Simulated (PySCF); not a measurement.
Al$_{2}$Br$_{4}$Cl$_{2}$, singlet, at a GFN2-xTB geometry (such geometries of metal compounds can be far from the true shape).

Input for PySCF:
```python
from pyscf import gto, scf, dft

mol = gto.Mole()
mol.atom = '''
    Al    1.57595536    0.00517341    0.00804786
    Al   -1.57595536   -0.00517341   -0.00804786
    Cl   -0.00501825    1.56010127   -0.02019171
    Br    2.60933037   -0.00076430    2.00133907
    Br    2.62957257    0.01796212   -1.97458581
    Cl    0.00501825   -1.56010127    0.02019171
    Br   -2.62979808    0.05214538    1.97367844
    Br   -2.60910486   -0.06934319   -2.00043169
'''
mol.basis = '6-31g'
mol.verbose = 4
mol.build()

mf = dft.RKS(mol)
mf.xc = 'mn15'
mf = mf.density_fit(auxbasis='def2-universal-jkfit')
mf.kernel()
mf.analyze()
```

Q: Estimate the nuclear repulsion energy that DF-MN15/6-31G (PySCF) returns for this input.

A: 2387.4313 Eh

Q: Predict the dipole moment from DF-MN15/6-31G.

A: 0.00 D

Q: Give the total energy at the level DF-MN15/6-31G.

A: -11701.422869 Ha

Q: Estimate the HOMO-LUMO gap that DF-MN15/6-31G returns for this input.

A: 8.31 eV

Q: What number of basis functions does DF-MN15/6-31G give?

A: 160

Q: Roughly what does it cost on one core?

A: roughly 60 core-seconds.
